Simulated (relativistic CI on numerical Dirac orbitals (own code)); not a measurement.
**Sensitivity of the levels of At31+ to α and to the nuclear radius**

Method of calculation: Dirac-Coulomb-Breit CI, KLI orbitals optimised for each configuration, derivatives by finite differences, unscaled Slater integrals, QED left out (own radial code, finite nucleus).

Configuration list (outside the closed core [Ar] 3d10 4p6 4d10): 4s²4f⁸, 4s4f⁹, 4f¹⁰. Levels of other configurations are missing.

With x = (α/α₀)² − 1 an excitation energy changes as ω = ω₀ + qx; K = 2q/ω₀ is the relative enhancement. Terms are leading LS components, so labels can repeat. The field-shift factor is F = δν/δ⟨r²⟩ for the transition from the lowest level.

Lowest level 4s²4f⁸ ⁷F6.

| Level | ω₀ (cm⁻¹) | q (cm⁻¹) | K | F (GHz/fm²) |
| --- | --- | --- | --- | --- |
| 4s²4f⁸ ⁵D4 | 16925.4 | -8831 | -1.04 | -0.288 |
| 4s²4f⁸ ⁷F5 | 31958.1 | 44820 | 2.8 | 3.17 |
| 4s²4f⁸ ⁷F2 | 39853.4 | 11260 | 0.565 | 1.26 |
| 4s²4f⁸ ⁷F3 | 44076.7 | 45130 | 2.05 | 3.36 |
| 4s²4f⁸ ⁷F0 | 54887.3 | 41020 | 1.49 | 3.26 |
| 4s²4f⁸ ⁷F1 | 56069.6 | 55090 | 1.97 | 4.13 |
| 4s²4f⁸ ⁷F6 | 60878.2 | 3864 | 0.127 | 1.19 |
| 4s²4f⁸ ⁷F4 | 76942.2 | 35230 | 0.916 | 3.3 |
| 4s²4f⁸ ⁵L10 | 81117.2 | 22620 | 0.558 | 2.75 |
| 4s²4f⁸ ⁵H7 | 86840.6 | 20090 | 0.463 | 2.61 |
| 4s²4f⁸ ⁵D4 | 88502.9 | 58700 | 1.33 | 4.88 |
| 4s²4f⁸ ⁵H5 | 94308.0 | 33700 | 0.715 | 3.51 |
| 4s²4f⁸ ⁵L8 | 96015.9 | 25840 | 0.538 | 3.12 |

At this charge energies of transitions that change n are usually good to better than 1 %, and those within a shell (Δn = 0) to a few per cent. Terms inside the open d or f shell come out 10 to 20 % too wide with unscaled integrals.
